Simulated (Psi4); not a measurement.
Input for Psi4:
```
memory 2 GB

molecule mol {
1 1
  F    -0.021022    1.090998   -0.294972
  O     0.159189    0.002840    0.494662
  F    -0.050006   -1.095741   -0.273088
  H    -0.634258    0.019968    1.155242
}

set basis aug-cc-pvdz
set reference rhf
set freeze_core true

energy('fno-ccsd(t)')
print_variables()
```

### Question
What is the computed coupled-cluster correlation energy (without the perturbative part) (FNO-CCSD(T)/aug-cc-pVDZ run with Psi4 1.11)?

### Answer
-0.6319 Eh

### Question
Predict the total energy from FNO-CCSD(T)/aug-cc-pVDZ.

### Answer
-274.3224 Eh

### Question
Predict the number of basis functions from FNO-CCSD(T)/aug-cc-pVDZ.

### Answer
78

### Question
Estimate the nuclear repulsion energy that FNO-CCSD(T)/aug-cc-pVDZ returns for this input.

### Answer
84.8759 Eh
